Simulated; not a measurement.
Reactions of `N[SiH](F)C[SiH3]`.

Gas-phase electronic energies from the program, PBE0-D4/def2-TZVP geometries. CCSD(T)/CBS is the MP2 limit (def2-TZVPP, def2-QZVPP) plus CCSD(T) − MP2 in def2-TZVPP, frozen cores. This one scheme is used for every species. Double bonds are as drawn, so ΔE can hold a change between cis and trans. Functionals use def2-TZVPP. For Ga, V outer-core shells are correlated without core-valence functions, which leaves a few kJ/mol of doubt a bond. Scalar relativity is left out up to krypton. Each species was taken in one conformer, which may not be the lowest.

```csv
reaction,CCSD(T)/CBS(def2) (eV)
`N[SiH](F)C[SiH3]` + `C[Si](N)(Cl)Cl` → `N[SiH](F)[Si](N)(Cl)Cl` + `CC[SiH3]`,0.92
`N[SiH](F)C[SiH3]` + `C#C[SiH2]S` → `N[SiH](F)S` + `C#C[SiH2]C[SiH3]`,?
`N[SiH](F)C[SiH3]` + `[SH][GaH2]` → `[SiH3]C[S][GaH2]` + `N[SiH2]F`,0.76
`N[SiH](F)C[SiH3]` + `[NH]=[V]([NH2])([NH2])[Cl]` → `F[SiH](Cl)C[SiH3]` + `[NH]=[V]([NH2])([NH2])[NH2]`,0.62
`N[SiH](F)C[SiH3]` + `CO[SiH](N)N` → `CO[Si@@H](N)[Si@H](N)F` + `NC[SiH3]`,2.08
`N[SiH](F)C[SiH3]` + `N[SiH](F)/N=C/O` → `O/C=N/[SiH3]` + `N[Si@H](F)C[Si@@H](N)F`,0.04
`N[SiH](F)C[SiH3]` + `C[Si](O)(O)F` → `O[SiH](F)C[SiH3]` + `C[Si](N)(O)F`,0.09
`N[SiH](F)C[SiH3]` + `CO[SiH](N)F` → `N[Si@@H](F)O[Si@@H](N)F` + `CC[SiH3]`,-1.72
`N[SiH](F)C[SiH3]` + NH₃ → `NC[SiH3]` + `N[SiH2]F`,?
`N[SiH](F)C[SiH3]` + HCl → `N[SiH](F)CCl` + SiH₄,?
```

(1) Fill in the missing values. (An estimate is asked.)

Largest T1 diagnostic: 0.032, for `[NH]=[V]([NH2])([NH2])[NH2]`, so its coupled-cluster energy is less sure.

## Answers

(1) Computed: `N[SiH](F)C[SiH3]` + `C#C[SiH2]S` → `N[SiH](F)S` + `C#C[SiH2]C[SiH3]`: -0.05 eV; `N[SiH](F)C[SiH3]` + NH₃ → `NC[SiH3]` + `N[SiH2]F`: +1.17 eV; `N[SiH](F)C[SiH3]` + HCl → `N[SiH](F)CCl` + SiH₄: +0.86 eV.

Wall times of runs on species here (2 to 16 atoms): PBE0-D4/def2-TZVPP single point (28 runs), 0.2 to 37 s each on 2 to 4 threads, plus one NVIDIA H100 GPU for 4 of the runs; PBE0-D4/def2-TZVP vibrational analysis (17 runs), 1.5 s to 3.7 min each on 2 to 4 threads, plus one NVIDIA H100 GPU for 3 of the runs. They ran on various AMD EPYC, Arm Neoverse and Intel Xeon processors (where recorded). Some hosts and some GPUs were shared, so the times are rough. The program was a development build.
